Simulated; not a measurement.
Computed with an electronic-structure code on PBE0-D4/def2-TZVP structures; ΔE is electronic, products minus reactants. CCSD(T)/CBS is the MP2 limit (def2-TZVPP, def2-QZVPP) plus CCSD(T) − MP2 in def2-TZVPP, frozen cores. DFT in def2-TZVPP. def2 core potentials past Kr. For Zr outer-core shells are correlated without core-valence functions, which leaves a few kJ/mol of doubt a bond. Each species was taken in one conformer, which may not be the lowest.

Consider the substitution at a C–Si bond: `C[Si](O)(S)Cl` + `[NH2][Zr]([Cl])([Cl])[Cl]` → `C[NH][Zr]([Cl])([Cl])[Cl]` + `O[SiH](S)Cl`.

```tsv
species	ωB97X-V energy (Eh)
`C[Si](O)(S)Cl`	-1264.26221
`[NH2][Zr]([Cl])([Cl])[Cl]`	-1483.71727
`C[NH][Zr]([Cl])([Cl])[Cl]`	-1523.02332
`O[SiH](S)Cl`	-1224.92241
```

Task: Work out ΔE.

Result: ΔE = (-1523.02332) + (-1224.92241) − (-1264.26221) − (-1483.71727) = 0.03375 Eh = +21.2 kcal/mol. CCSD(T)/CBS gives +21.3 kcal/mol.

Largest T1 diagnostic among the species: 0.015.

Wall times of runs on species here: PBE0-D4/def2-TZVP vibrational analysis (3 runs), 1.8 to 5.7 min each. They ran on 2 to 4 threads of Arm Neoverse V1 or Intel Xeon at 2.5 GHz (where recorded), plus one NVIDIA H100 GPU for one of the runs. Some shared hosts and GPUs; development build.
